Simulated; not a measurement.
One composition, many first guesses: SiH(OH)3. Multiplicity 1 throughout.

Each start was first relaxed at a cheaper level, as named. Atoms are numbered as in the pre-relaxed start A:

```xyz
8

Si     0.2009     0.0528     0.2141
H      0.7682     0.3870     1.5472
O      0.7258     1.0651    -0.9803
H      0.5339     2.0052    -0.8454
O     -1.4328     0.1348     0.4793
H     -2.0000    -0.0555    -0.2853
O      0.7038    -1.4159    -0.3491
H      0.5002    -2.1735     0.2193
```
Charge 0, spin multiplicity 1.

Calculation: frozen-core MP2/def2-TZVP, restricted.

```json
[
 {"": "A", "start": "square pyramidal cap; pre-relaxed with PBE/def2-TZVP", "first stationary point": "minimum", "final structure": "same bonds, tetrahedral; against B: another conformation, H–O–Si–O torsions 58/59/179° against 25/45/66/72/148/174°", "point group": "Cs", "ΔE (kcal/mol)": "1.0"},
 {"": "B", "start": "trigonal monopyramidal, second arrangement of the ligands; pre-relaxed with PBE/def2-TZVP", "first stationary point": "minimum", "final structure": "same bonds, tetrahedral", "point group": "C1", "ΔE (kcal/mol)": "0.0"},
 {"": "C", "start": "tetrahedral; pre-relaxed with PBE/def2-TZVP", "first stationary point": "saddle of order 2 (Cs; tetrahedral; against the end: another conformation, H–O–Si–O torsions 27/93/118° against 25/46/66/72/148/174°)", "final structure": "same bonds, tetrahedral", "point group": "C1", "ΔE (kcal/mol)": "0.0"}
]
```

A symmetric start tends to keep its symmetry and may stop on a saddle point; such points were followed down their imaginary modes. ΔE is the electronic energy of the final structure above the lowest one found. Bonds are judged by distance (1.2 times the sum of covalent radii, 1.32 for bridging hydrogen, 1.5 where pieces are held stiffly; atoms across a flat four-ring of two O, N, S or halogen bridges, and doubly bridged s-block atoms, are not joined). These are local relaxations, not a global search.
